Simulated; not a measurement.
Reactions of BrGaH4O2Si (`[OH][Ga]([Br])[O][SiH3]`).

Computed with an electronic-structure code on PBE0-D4/def2-TZVP structures; ΔE is electronic, products minus reactants. CBS: MP2 limit from def2 TZ/QZ plus the TZ coupled-cluster correction, frozen cores. This one scheme is used for every species. DFT in def2-TZVPP. B3LYP here is the variant with VWN-RPA as its local correlation; programs differ in this. def2 core potentials past Kr. For Br, Ga, Ge, Mg, Y outer-core shells are correlated without core-valence functions, which leaves a few kJ/mol of doubt a bond. Scalar relativity is left out up to krypton. One conformer a species, not always the lowest.

```
                                                                                               reaction  CCSD(T)/CBS(def2) (kJ/mol)
    `[OH][Ga]([Br])[O][SiH3]` + `C[CH2][AlH][AlH2]` → `C[CH]([SiH3])[AlH][AlH2]` + `[OH][Ga]([OH])[Br]`                          90
              `[OH][Ga]([Br])[O][SiH3]` + `[NH2][Mg][OH]` → `[NH2][Mg][O][SiH3]` + `[OH][Ga]([OH])[Br]`                           ?
              `[OH][Ga]([Br])[O][SiH3]` + `[NH2][Ge][SH]` → `[OH][Ga]([SH])[Br]` + `[NH2][Ge][O][SiH3]`                         -17
                            `[OH][Ga]([Br])[O][SiH3]` + `F[Si]S` → `[OH][Ga]([F])[O][SiH3]` + `S[Si]Br`                          74
            `[OH][Ga]([Br])[O][SiH3]` + `[OH][GeH2][SH]` → `[OH][Ga]([OH])[Br]` + `[SiH3][O][GeH2][SH]`                          -2
`[OH][Ga]([Br])[O][SiH3]` + `C[N](C)[Y]([OH])[OH]` → `C[N](C)[Y]([OH])[O][SiH3]` + `[OH][Ga]([OH])[Br]`                           ?
                                       `[OH][Ga]([Br])[O][SiH3]` + H–F → `[OH][Ga]([F])[O][SiH3]` + HBr                          52
```

Fill in the missing values. (Estimate.)

The calculation gave: `[OH][Ga]([Br])[O][SiH3]` + `[NH2][Mg][OH]` → `[NH2][Mg][O][SiH3]` + `[OH][Ga]([OH])[Br]`: -26.1 kJ/mol; `[OH][Ga]([Br])[O][SiH3]` + `C[N](C)[Y]([OH])[OH]` → `C[N](C)[Y]([OH])[O][SiH3]` + `[OH][Ga]([OH])[Br]`: -15.7 kJ/mol.

Largest T1 diagnostic: 0.015, for `F[Si]S`.

Wall times of runs on species here (2 to 17 atoms): PBE0-D4/def2-TZVPP single point (18 runs), 0.15 to 8.5 s each on 2 to 4 threads, plus one NVIDIA H100 GPU for 2 of the runs; PBE0-D4/def2-TZVP vibrational analysis (15 runs), 1.2 s to 4.2 min each on 2 to 4 threads, plus one NVIDIA H100 GPU for 2 of the runs. They ran on various AMD EPYC, Arm Neoverse and Intel Xeon processors (where recorded). Some hosts and some GPUs were shared, so the times are rough. The program was a development build.
